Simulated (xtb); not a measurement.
xtb input:

```bash
xtb mol.xyz --gfn 2 --sp --chrg -1 --uhf 0
```
mol.xyz:
```
6

O      1.39901660    -0.49795935     0.03366731
B      0.19588406    -0.06972205     0.00471395
O     -0.98129508    -0.92517319    -0.15754506
O     -0.18219759     1.33930127     0.12954563
H     -1.78320164    -0.46787925     0.10955747
H     -1.08041008     1.48713965    -0.17847023
```

### Question
Which total energy does the run end on?

### Answer
-14.75083 Eh (GFN2-xTB).
